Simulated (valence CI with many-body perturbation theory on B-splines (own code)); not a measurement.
Missing levels of Bk82+

Level of theory: relativistic CI+MBPT: five valence electrons over a frozen Dirac-Fock core [Ne], a basis of 11 s, 11 p, 10 d, 8 f, 5 g, 2 h functions for each j, with the one-electron correlation potential Σ1, the two-electron term Σ2, the three-electron term Σ3, Breit, model QED; selected CI, second order for the rest, scaled by the run's own slope (own B-spline code, finite nucleus).

The last digits are not significant, and no measured levels were compared; by estimate large intervals hold to a few tenths of a per cent, small ones and those within an open d or f shell to about a per cent. Among the levels kept, up to 3400 cm⁻¹ of a level comes from second order outside the variational space, and about a tenth of that is noise between levels of different J, which matters for small intervals.

```csv
Level,E (eV)
(3s^2 3p1/2^2 3p3/2) J=3/2,0.0
(3s^2 3p1/2^2 3d3/2) J=3/2,?
(3s^2 3p1/2^2 3d5/2) J=5/2,629.7
(3s^2 3p1/2 3p3/2^2) J=3/2,1340.7
(3s^2 3p1/2 3p3/2^2) J=5/2,1355.8
(3s^2 3p1/2 3p3/2^2) J=1/2,?
(3s 3p1/2^2 3p3/2^2) J=5/2,1616.8
(3s^2 3p1/2 3p3/2 3d3/2) J=3/2 [a],?
(3s 3p1/2^2 3p3/2^2) J=1/2,?
(3s^2 3p1/2 3p3/2 3d3/2) J=5/2 [a],1661.6
(3s^2 3p1/2 3p3/2 3d3/2) J=1/2 [a],1668.3
(3s^2 3p1/2 3p3/2 3d3/2) J=3/2 [b],?
(3s^2 3p1/2 3p3/2 3d3/2) J=7/2,1677.7
(3s^2 3p1/2 3p3/2 3d3/2) J=5/2 [b],1724.1
(3s^2 3p1/2 3p3/2 3d3/2) J=1/2 [b],1744.3
(3s^2 3p1/2 3p3/2 3d3/2) J=3/2 [c],1750.2
(3s 3p1/2^2 3p3/2 3d3/2) J=5/2 [a],1938.9
(3s 3p1/2^2 3p3/2 3d3/2) J=3/2 [a],1941.3
(3s^2 3p1/2 3p3/2 3d5/2) J=7/2 [a],1945.0
(3s 3p1/2^2 3p3/2 3d3/2) J=1/2 [a],?
```

Levels are named by their leading jj configuration (3d3/2^4 stands for four electrons in 3d with j = 3/2), which in mixed levels can hold well under half, so a name can repeat and another be missing. Letters in brackets count levels of one name in rising energy.

(1) The levels stand in rising order. What does the calculation give for the missing energies?

Results:

(1) (3s^2 3p1/2^2 3d3/2) J=3/2 326.7; (3s^2 3p1/2 3p3/2^2) J=1/2 1378.2; (3s^2 3p1/2 3p3/2 3d3/2) J=3/2 [a] 1648.1; (3s 3p1/2^2 3p3/2^2) J=1/2 1658.3; (3s^2 3p1/2 3p3/2 3d3/2) J=3/2 [b] 1670.8; (3s 3p1/2^2 3p3/2 3d3/2) J=1/2 [a] 1945.8.

The run behind this took 3.5 min of wall time on one thread of Intel Xeon Platinum 8259CL (Skylake/Cascade Lake). The host was shared, so the time is rough.
